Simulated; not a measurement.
One start relaxed at several levels (unnamed code in def2-TZVP; the program runs unrestricted): Al(OH)2, multiplicity 4.

```xyz
5

Al     0.0478    -0.4861    -0.0347
O      1.2685     0.1245    -1.0276
H      1.8263     0.6202    -1.5934
O     -1.2168    -0.2244     1.0206
H     -1.9257    -0.0343     1.6350
```
Charge 0, spin multiplicity 4.

Bonds are judged by distance (1.2 times the sum of covalent radii, 1.32 for bridging hydrogen, 1.5 where pieces are held stiffly; atoms across a flat four-ring of two O, N, S or halogen bridges, and doubly bridged s-block atoms, are not joined).

The multiplicity alone is fixed; the levels may sit in different spatial states.

```json
[
 {"level": "PBE", "first stationary point": "minimum", "lowering from it (kcal/mol)": "0.0", "final structure": "same bonds, bent, 75°", "point group": "C2", "Al–O bonds (Å)": "1.870", "O–H bonds (Å)": "0.979", "lowest mode (cm⁻¹)": "265", "rough cost (core-s, shared machine)": "100"},
 {"level": "r2SCAN", "first stationary point": "minimum", "lowering from it (kcal/mol)": "0.0", "final structure": "same bonds, bent, 75°, with the ligands O···O only 2.24 Å apart", "point group": "C2", "Al–O bonds (Å)": "1.848", "O–H bonds (Å)": "0.970", "lowest mode (cm⁻¹)": "297", "rough cost (core-s, shared machine)": "200"},
 {"level": "B3LYP (VWN5)", "first stationary point": "minimum", "lowering from it (kcal/mol)": "0.0", "final structure": "same bonds, bent, 74°, with the ligands O···O only 2.24 Å apart", "point group": "C2", "Al–O bonds (Å)": "1.854", "O–H bonds (Å)": "0.970", "lowest mode (cm⁻¹)": "295", "rough cost (core-s, shared machine)": "200"},
 {"level": "PBE0", "first stationary point": "minimum", "lowering from it (kcal/mol)": "0.0", "final structure": "…", "point group": "C2", "Al–O bonds (Å)": "…", "O–H bonds (Å)": "…", "lowest mode (cm⁻¹)": "…", "rough cost (core-s, shared machine)": "100"}
]
```

### Question
Estimate the withheld PBE0 entries.

### Answer

- PBE0, final structure: same bonds, bent, 73°, with the ligands O···O only 2.20 Å apart
- PBE0, Al–O bonds (Å): 1.845
- PBE0, O–H bonds (Å): 0.967
- PBE0, lowest mode (cm⁻¹): 317

PBE: At this level the state lies 111.7 kcal/mol above the end found at multiplicity 2.
PBE: At the end point <S²> = 3.75.
r2SCAN: At this level the state lies 114.5 kcal/mol above the end found at multiplicity 2.
r2SCAN, B3LYP (VWN5), PBE0: At the end point <S²> = 3.76.
B3LYP (VWN5): At this level the state lies 119.8 kcal/mol above the end found at multiplicity 2.
PBE0: At this level the state lies 117.2 kcal/mol above the end found at multiplicity 2.
